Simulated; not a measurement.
## A basis-limit estimate, worked out

An elementary step of C$_{2}$H$_{9}$AlO, singlet (CH₅AlO ([CH3][O][AlH2]) + CH₄ → CH₅Al ([CH3][AlH2]) + CH₄O ([CH3][OH]) (still joined by a long Al–O bond); bonds formed: Al1–C7, O2–H6; bonds broken: H6–C7; bonds weakened to dative contacts: Al1–O2). “Start” is the structure reached by relaxing down from the saddle towards the reactants; PBE0-D4/def2-TZVP structures. The saddle:

```
13
angstrom
Al -0.9426 -0.2810 0.8767
O 0.5319 0.7801 0.4618
C 0.5295 1.8676 -0.4432
H -1.0254 -0.7014 2.4008
H -2.2101 0.1754 0.0334
H 0.6179 -0.3196 -0.0100
C 0.2042 -1.7122 -0.2051
H 1.5584 2.1533 -0.6710
H 0.0207 2.7196 0.0126
H 0.0114 1.6150 -1.3746
H 0.9812 -2.2640 0.3266
H -0.7094 -2.3256 -0.1331
H 0.4322 -1.7072 -1.2749
```

Basis: def2-TZVPP and def2-QZVPP; cores frozen in the correlated methods.

Energies in eV:

| quantity | saddle | start |
| --- | --- | --- |
| Hartree–Fock, triple zeta (X = 3) | -10824.17918 | -10826.22611 |
| Hartree–Fock, quadruple zeta (X = 4) | -10824.59932 | -10826.65172 |
| MP2 correlation, X = 3 | -19.69423 | -19.06863 |
| MP2 correlation, X = 4 | -21.03439 | -20.39675 |
| CCSD(T) correlation, X = 3 | -21.65958 | -21.09229 |

Q: Work out the barrier at the basis limit: extrapolate Hartree–Fock as E(X) = E∞ + A exp(−7.88 √X) and the MP2 correlation as E(X) = E∞ + B X^−2.97 (the exponents that Neese and Valeev fitted for def2-TZVPP and QZVPP), then add CCSD(T) − MP2 in triple zeta.

A: Each step is linear, so take the differences first (saddle − start): Hartree–Fock 2.04693 (X = 3) and 2.05240 (X = 4); MP2 correlation -0.62560 and -0.63764; CCSD(T) correlation -0.56729.
Two points give E∞ = E(4) + w [E(4) − E(3)], with w = 1/(exp(7.88 (2 − √3)) − 1) = 0.1377 for Hartree–Fock and w = 1/((4/3)^2.97 − 1) = 0.7407 for the correlation.
Hartree–Fock: 2.05240 + 0.1377 × 0.00547 = 2.0532 eV.
MP2 correlation: -0.63764 + 0.7407 × (-0.01204) = -0.6466 eV.
CCSD(T) − MP2: -0.56729 − (-0.62560) = 0.0583 eV.
Sum: 2.0532 + (-0.6466) + 0.0583 = 1.4649 eV, or 33.78 kcal/mol. Plain CCSD(T) in triple zeta gives 1.4796 eV, so the larger basis shifts the result by -0.0147 eV.

No T1 diagnostic of these runs exceeds 0.012.

Labels in which every atom is bracketed show which atoms are joined, not bond orders.

For scale, one of the runs: CCSD(T)/def2-TZVPP, 261 basis functions, launched by `dft run in.yaml --threads 4 --pin off --events-out ev --progress --plain --max-ram 9574MiB`. The run took 3.3 min on 4 CPU threads of an Arm Neoverse N1 (shared host), with 6.1 GiB of host memory at its peak.
